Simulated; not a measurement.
Reactions of `CBOCC`.

Calculated with an electronic-structure code (gas phase, PBE0-D4/def2-TZVP geometries, no zero-point term in ΔE). CCSD(T)/CBS is the MP2 limit (def2-TZVPP, def2-QZVPP) plus CCSD(T) − MP2 in def2-TZVPP, frozen cores. This one scheme is used for every species. Functionals use def2-TZVPP. Elements past krypton have def2 core potentials. For Se, Te outer-core shells are correlated without core-valence functions, which leaves a few kJ/mol of doubt a bond. Scalar relativity is left out up to krypton. One conformer a species, not always the lowest.

| reaction | ωB97X-V (kJ/mol) | r2SCAN-D4 (kJ/mol) | CCSD(T)/CBS(def2) (kJ/mol) |
| --- | --- | --- | --- |
| `CBOCC` + `[SiH3][AlH][Cl]` → `C[CH2][Al]([SiH3])[Cl]` + `CBO` | -64 | -71 | -71 |
| `CBOCC` + `OCO` → `CBOCO` + `CCO` | 11 | 11 | 12 |
| `CBOCC` + `[AlH2][SiH2][SiH3]` → `CB[SiH2][SiH2][AlH2]` + `CCO` | 164 | 160 | 163 |
| `CBOCC` + `OC=[Se]` → `CBOC=[Se]` + `CCO` | 30 | 32 | 26 |
| `CBOCC` + `C[SiH](O)S` → `CO[SiH](C)S` + `BOCC` | 102 | 110 | 108 |
| `CBOCC` + `F[SiH](F)F` → `C[Si](F)(F)F` + `BOCC` | -9 | -9 | -8 |
| `CBOCC` + `N[SiH](O)F` → `CBO[SiH](N)F` + `CCO` | 14 | 16 | 15 |
| `CBOCC` + `NC=[Se]` → `CBNC=[Se]` + `CCO` | 40 | 40 | 32 |
| `CBOCC` + `CBO` → `CBOC` + `CBOC` | 60 | 62 | 65 |
| `CBOCC` + H₂Te → `CB[TeH]` + `CCO` | 83 | 76 | 73 |

Largest T1 diagnostic: 0.017, for `CBNC=[Se]`.

Wall-clock times of runs on species here (3 to 15 atoms): PBE0-D4/def2-TZVPP single point (23 runs), 0.25 to 8 s each on 2 to 4 threads, plus one NVIDIA H100 GPU for 2 of the runs; PBE0-D4/def2-TZVP vibrational analysis (18 runs), 1.5 s to 7.5 min each on 2 to 4 threads. They ran on various AMD EPYC, Arm Neoverse and Intel Xeon processors (where recorded). Some hosts and some GPUs were shared with other jobs. The program was a development build.
